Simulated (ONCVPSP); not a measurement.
PBE ONCV dataset for At, non-relativistic all-electron reference.

ONCVPSP 4.0.1 input, shortened (lines: element, Z, core and valence counts, functional; n l f; lmax; l rc ep ncon nbas qcut; lloc lpopt rc5 dvloc0; l nproj debl; icmod fcfact rcfact), PBE, non-relativistic:

```
  At 85.00   10    5        4      upf
    1    0    2.00
    2    0    2.00
    2    1    6.00
    3    0    2.00
    3    1    6.00
    3    2   10.00
    4    0    2.00
    4    1    6.00
    4    2   10.00
    4    3   14.00
    5    0    2.00
    5    1    6.00
    5    2   10.00
    6    0    2.00
    6    1    4.00
    2
    0    1.15    0.00    4    8    8.60
    1    1.20    0.00    4    9   10.70
    2    1.15    0.00    4    8    9.90
    2    5    1.15    0.00
    0    2    2.40
    1    3    0.50
    2    0    0.70
    0    0.00    0.00
```

All-electron outer shells of the reference configuration (PBE, non-relativistic, ld1.x):

```tsv
shell	level (eV)	outermost node (bohr)	outermost maximum (bohr)
4d	-506.84	0.18	0.37
4f	-227.93	–	0.32
5s	-157.29	0.48	0.82
5p	-118.40	0.48	0.86
5d	-53.43	0.49	0.96
6s	-23.13	1.04	1.93
6p	-14.45	1.11	2.19
```

Does the generator finish with these settings?

No. ONCVPSP 4.0.1 stopped with "ERROR pspot: first pseudo wave function has node, program will stop": the optimised pseudo-wave of the first projector has a node, so the radial equation cannot be inverted for a potential. It happened in the s channel.

Run time: the ONCVPSP run behind this lasted 0.21 s of wall time on one thread (processor not recorded).
